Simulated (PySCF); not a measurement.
**Finite-field polarisability of As⁺ (arsenic, charge +1)**

[Ar] 3d10 4s2 4p2, high-spin 3P determinant. Computed with PySCF 2.14 in aug-cc-pwCVDZ-PP with ECP10MDF, with scalar relativity through the core potential. Frozen: 3s2 3p6 3d10. Energy changes in a uniform field (μhartree):

```
axis  F (au)        HF       MP2      CCSD   CCSD(T)
   x  0.0035   -97.960   -94.870   -93.501   -93.550
   x   0.007  -391.856  -379.501  -374.025  -374.223
   y  0.0034  -100.973   -98.391   -97.175   -97.243
   y  0.0068  -404.028  -393.708  -388.845  -389.119
```

By symmetry the remaining axis equals y.

Task: Derive α along x at CCSD(T) from the two fields.

Result: With ΔE = −αF²/2 − γF⁴/24, α = −(16 ΔE(F) − ΔE(2F))/(6F²) = 15.27 bohr³.

Task: And the mean polarisability at each level?

Result: The components xx, yy, zz at CCSD(T) are 15.27, 16.82, 16.82, the third axis being equal by symmetry to one of the two computed. Means: HF 16.98, MP2 16.51, CCSD 16.30, CCSD(T) 16.31 bohr³.

A double-zeta set is small for polarisabilities.
